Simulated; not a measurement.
The numbers below are computed, except where a source is named.
Exchange energies: the exact (Fock) value of the Kohn-Sham orbitals and density-functional approximations, as 100 (|E| - |E exact|)/|E exact|, negative where the magnitude is too small. Species: Ar [Ar]; Tc [Kr] 4d5 5s2; Eu [Xe] 4f7 6s2; In2+ [Kr] 4d10 5s1. Level of theory: non-relativistic Kohn-Sham, exchange-only LDA, spin-polarised, spherical densities, point nucleus (a radial shooting solver on a logarithmic mesh with Libxc functionals). Every spin shell is full or empty, so the densities are truly spherical. Functionals are evaluated on that one density, not self-consistently.

functional,Ar,Tc,Eu,In2+
exact (hartree),-30.0524,-124.147,-230.132,-153.215
LDA,-7.58,-5.13,-4.19,-4.89
PBEsol,-3.35,-2.35,-1.88,-2.27
WC,-1.48,-0.88,-0.58,-0.86
B86b,+0.09,+0.06,+0.16,0.00
G96,+0.11,+0.37,+0.56,+0.35
EV93,+0.98,-0.15,-0.27,-0.27
APBE,+0.58,+0.39,+0.44,+0.32
TPSS,+0.20,-0.19,-0.22,-0.27
revTPSS,-0.50,-0.85,-0.78,-0.91
SCAN,+0.32,+0.23,+0.22,+0.18
r2SCAN,+0.04,-0.05,-0.04,-0.09
MS2,+0.05,-0.50,-0.50,-0.58
Tao-Mo,-0.18,-0.73,-0.69,-0.80
TASK,-2.92,-2.33,-1.99,-2.23

Cost: 4 timed runs behind this took 0.11 to 0.24 s of wall time each, on one thread (processor not recorded).
